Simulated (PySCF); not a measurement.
What settings do to a single point of [La(H2O)2]3+

The sound run of [La(H2O)2]3+ (singlet) uses PySCF 2.14.0, RKS PBE, La def2-SVP with ECP46, O def2-SVP, H def2-SVP; non-relativistic Hamiltonian with scalar-relativistic core potentials where named; density fitting; no spin-orbit coupling, grid (50, 194), threshold 1e-8 Eh and 55 cycles, at the relaxed geometry:

```xyz
7

La    0.6147    1.0586   -0.0199
O    -0.0442   -0.1387    1.9211
H     0.1537    0.0814    2.8783
H    -0.5865   -0.9761    1.9943
O    -0.1289   -0.1732   -1.9155
H     0.1781   -1.0649   -2.2514
H    -0.7987    0.1031   -2.6069
```

There La1 has a Mulliken charge of 2.18 e and the dipole about the centre of mass is 2.88 D. Each run below changes one thing and starts from free metal ions and neutral atoms unless it says otherwise; with 55 cycles, smearing, a level shift and second-order steps follow where DIIS fails, and their cycles count. Energy shifts count from the sound run. On f atoms grids over 110 angular points are at least (60, 302).

```json
{"change": "all coordinates × 0.94", "outcome": "converged", "cycles": "11", "energy shift (eV)": "0.63", "largest force component (eV/Å)": "3.06", "charge on La1 (e)": "2.10", "dipole about the centre of mass (D)": "2.97"}
{"change": "grid (30, 86)", "outcome": "converged", "cycles": "11", "energy shift (eV)": "0.0014", "largest force component (eV/Å)": "0.15", "charge on La1 (e)": "2.18", "dipole about the centre of mass (D)": "2.88"}
{"change": "start from the bare core Hamiltonian, limit 59 cycles", "outcome": "converged", "cycles": "12", "energy shift (eV)": "0.0000", "largest force component (eV/Å)": "0.02", "charge on La1 (e)": "2.18", "dipole about the centre of mass (D)": "2.88"}
```

(1) How does the run with this change end: spin (2S) set to 12, limit 85 cycles?

Forces carry noise of the integration grid, about 0.01 to 0.03 eV/Å.

A frequency check found unstable modes (1, the lowest at -47 cm⁻¹), so the relaxed geometry is probably a saddle point.

Answers

(1) outcome not converged, cycles 85.

Time and hardware: 6 timed runs behind this (inputs of 7 atoms; 1 unconverged or failed) lasted 1.7 to 46 s of wall time each (median 4.3 s), on 2 threads of Arm Neoverse V2. The hosts were shared with other jobs, which can slow a run.
